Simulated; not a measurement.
Results of a calculation; reference values are marked as such.
All-electron atom: Rg in [Hg] 5f14 6p5.5 6d10 7s1.5 (fractional occupations, a model configuration).

Level of theory: scalar-relativistic Kohn-Sham, LDA (Slater exchange, VWN5 correlation), spin-polarised, spherical densities, point nucleus; open shells are filled with parallel spins first (spin-orbit coupling, left out, can overturn this in heavy ions) (a radial shooting solver on a logarithmic mesh with Libxc functionals).

Energy parts (hartree):
| part | energy |
|---|---|
| total | -45900.9071 |
| kinetic | 61344.9209 |
| electron-nucleus | -122966.4007 |
| Hartree | 16371.6615 |
| exchange-correlation | -651.0888 |

Orbitals (lengths in bohr, moments of r in powers of bohr; <r^-3> diverges for s and p1/2; r(max) is where P^2 peaks; r(90%) holds 90 % of the orbital's charge):
orbital  occ.  eigenvalue (hartree)      <r^4>    r(max)  <r^-3>  r(90%)
1s up       1             -6938.695  6.444e-08  0.005332       -  0.0189
1s down     1             -6938.693  6.444e-08  0.005332       -  0.0189
2s up       1             -1406.572  7.904e-06   0.03468       -  0.0660
2s down     1             -1406.571  7.904e-06   0.03468       -  0.0660
2p up       3             -1055.494  9.654e-06   0.03226  111400  0.0693
2p down     3             -1055.493  9.654e-06   0.03226  111400  0.0693
3s up       1             -375.5562  0.0002826    0.1005       -   0.161
3s down     1             -375.5550  0.0002826    0.1005       -   0.161
3p up       3             -282.0011  0.0004218    0.1093   29210   0.178
3p down     3             -281.9999  0.0004218    0.1093   29210   0.178
3d up       5             -225.7703  0.0003397   0.09051    2590   0.169
3d down     5             -225.7692  0.0003397   0.09051    2590   0.169
4s up       1             -106.4880   0.005300    0.2229       -   0.332
4s down     1             -106.4864   0.005300    0.2229       -   0.332
4p up       3             -76.29497   0.008684    0.2501    8444   0.376
4p down     3             -76.29324   0.008684    0.2501    8444   0.376
4d up       5             -54.90950    0.01057    0.2528   704.9   0.397
4d down     5             -54.90769    0.01057    0.2528   704.9   0.397
4f up       7             -34.88205   0.009674    0.2130   165.4   0.390
4f down     7             -34.88033   0.009673    0.2130   165.4   0.390
5s up       1             -27.25796    0.07713    0.4447       -   0.646
5s down     1             -27.25490    0.07712    0.4447       -   0.646
5p up       3             -17.23684     0.1431    0.5109    2404   0.755
5p down     3             -17.23359     0.1430    0.5109    2404   0.755
5d up       5              -9.48722     0.2484    0.5626   176.1   0.869
5d down     5              -9.48295     0.2481    0.5626   176.2   0.868
5f up       7              -2.39780     0.6524    0.6262   29.35    1.10
5f down     7              -2.39081     0.6501    0.6260   29.39    1.10
6s up       1              -4.77325      1.386    0.8862       -    1.33
6s down     1              -4.76074      1.384    0.8859       -    1.33
6p up       3              -2.13347      3.730     1.082   467.2    1.70
6p down   2.5              -2.11870      3.731     1.082   467.4    1.70
6d up       5              -0.27801      28.59     1.432   17.73    2.80
6d down     5              -0.26437      29.37     1.433   17.63    2.82
7s up       1              -0.34045      81.54     2.119       -    3.70
7s down   0.5              -0.32943      83.66     2.121       -    3.72

The highest occupied level is 6d down at -7.194 eV. Spin moment in Bohr magnetons: 1. Summed over all electrons, <r^2> = 78.64 bohr^2, which gives a Langevin (diamagnetic) susceptibility term of -62.3 x 10^-6 cm^3/mol. The density falls to 0.001 e/bohr^3 at r = 4.34 bohr.

The run behind this needed 0.54 s (wall time) on one thread (processor not recorded).
